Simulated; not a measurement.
Reactions of C$_{2}$H$_{5}$FOS (`CC(O)(F)S`).

Gas-phase electronic energies from the program, PBE0-D4/def2-TZVP geometries. CCSD(T)/CBS adds triple-zeta CCSD(T) − MP2 to the extrapolated MP2 energy (def2 sets, frozen cores). This one scheme is used for every species, atoms too. DFT in def2-TZVPP. No spin–orbit coupling; open shells (•) take unrestricted orbitals. Spin–orbit coupling would lower the free atoms: a little for C, F, O, S. For Se outer-core shells are correlated without core-valence functions, so the limit isn't a true one: a few kJ/mol of doubt a bond, and 10 to 20 or more in all where bonds break to atoms. Scalar relativity is left out up to krypton. Each species was taken in one conformer, which may not be the lowest.

```json
{"reaction": "`CC(O)(F)S` + H₂O → `CC(O)(O)F` + H₂S", "PBE0-D4 (kcal/mol)": "-5.9", "CCSD(T)/CBS(def2) (kcal/mol)": "-4.6"}
{"reaction": "`CC(O)(F)S` + H₂S → `CC(F)(S)S` + H₂O", "PBE0-D4 (kcal/mol)": "5.0", "CCSD(T)/CBS(def2) (kcal/mol)": "3.1"}
{"reaction": "`CC(O)(F)S` + H₂S → `CC(O)(S)S` + H–F", "PBE0-D4 (kcal/mol)": "3.2", "CCSD(T)/CBS(def2) (kcal/mol)": "0.8"}
{"reaction": "`CC(O)(F)S` → `FCOCS`", "PBE0-D4 (kcal/mol)": "17.2", "CCSD(T)/CBS(def2) (kcal/mol)": "17.6"}
{"reaction": "`CC(O)(F)S` + H₂ → `CC(F)S` + H₂O", "PBE0-D4 (kcal/mol)": "-13.4", "CCSD(T)/CBS(def2) (kcal/mol)": "-14.7"}
{"reaction": "`CC(O)(F)S` + H₂Se → `CC(O)(F)[SeH]` + H₂S", "PBE0-D4 (kcal/mol)": "0.3", "CCSD(T)/CBS(def2) (kcal/mol)": "-0.2"}
{"reaction": "`CC(O)(F)S` + `[SiH3]Cl` → `OC(F)(S)[SiH2]Cl` + CH₄", "PBE0-D4 (kcal/mol)": "0.3", "CCSD(T)/CBS(def2) (kcal/mol)": "1.1"}
{"reaction": "`CC(O)(F)S` → 2 C• + F• + 5 H• + O• + S•", "PBE0-D4 (kcal/mol)": "892.0", "CCSD(T)/CBS(def2) (kcal/mol)": "889.8"}
{"reaction": "`CC(O)(F)S` + NH₃ → `CC(N)(O)S` + H–F", "PBE0-D4 (kcal/mol)": "1.9", "CCSD(T)/CBS(def2) (kcal/mol)": "0.0"}
{"reaction": "`CC(O)(F)S` + SiH₄ → `OC(F)([SiH3])S` + CH₄", "PBE0-D4 (kcal/mol)": "-0.1", "CCSD(T)/CBS(def2) (kcal/mol)": "0.2"}
```

Largest T1 diagnostic: 0.013, for `OC(F)([SiH3])S`.

Wall-clock times of runs on species here (2 to 12 atoms): PBE0-D4/def2-TZVPP single point (19 runs), 0.05 to 7 s each; PBE0-D4/def2-TZVP vibrational analysis (11 runs), 0.15 s to 4.3 min each; PBE0-D4/def2-TZVP relaxation (19 runs), 0.15 s to 1.7 min each; CCSD(T)/def2-TZVPP single point (19 runs), 0.1 s to 4.9 min each. They ran on 2 to 4 threads of various AMD EPYC, Arm Neoverse and Intel Xeon processors (where recorded). Some hosts were shared, and the program was a development build.
